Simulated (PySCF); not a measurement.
C2H6OZn (SMILES C[CH2][Zn][OH]), singlet, at a GFN2-xTB geometry (such geometries of metal compounds can be far from the true shape). Base run: PBE/3-21G in PySCF.

Input for PySCF:
```python
from pyscf import gto, scf, dft

mol = gto.Mole()
mol.atom = '''
    Zn    0.513365    0.042684    0.359478
    C    -0.189851   -1.054980   -1.177375
    C    -1.572895   -0.532296   -1.543720
    H    -0.257144   -2.105205   -0.903941
    H     0.466645   -0.988352   -2.041362
    H    -1.532740    0.508640   -1.859118
    H    -2.260930   -0.608068   -0.703731
    H    -1.982572   -1.118577   -2.368595
    O     0.037346    1.342675    1.410848
    H     0.443510    1.813301    2.132200
'''
mol.basis = '3-21g'
mol.charge = 0
mol.spin = 0
mol.verbose = 3
mol.build()

mf = dft.RKS(mol)
mf.xc = 'pbe'
mf.kernel()
```

Variants of this job, named by their change:

```
change                                                           ΔE vs base (kcal/mol)  <S^2>  SCF cycles        outcome
---------------------------------------------------------------  ---------------------  -----  ----------  -------------
base                                                                             0.000  0.000          12      converged
charge = 1; multiplicity = 4                                                     313.1  3.753          16      converged
charge = 1; multiplicity = 4; reference = restricted open-shell                      -      -          50  not converged
charge = 1; multiplicity = 2                                                         -      -          50  not converged
charge = 0; multiplicity = 5                                                     224.2  6.002          15      converged
charge = -1; multiplicity = 2                                                    18.85  0.751          12      converged
charge = 0; multiplicity = 3                                                         -      -          50  not converged
charge = 1; multiplicity = 2; reference = restricted open-shell                      -      -          50  not converged
reference = unrestricted                                                         0.000  0.000          12      converged
charge = 0; multiplicity = 5; reference = restricted open-shell                      -      -          50  not converged
charge = 2; multiplicity = 1                                                         -      -          50  not converged
```

Open shells are given as the SCF converged; they aren't shown to be the lowest states, and a large step between rows can be another state.

All states are at the same geometry, so the differences are vertical. Another spin state of an ion may lie lower. Anions depend strongly on diffuse functions, and one that lies above the neutral species isn't bound at this level. A row whose <S^2> is well above S(S+1) is a mixture of spin states.
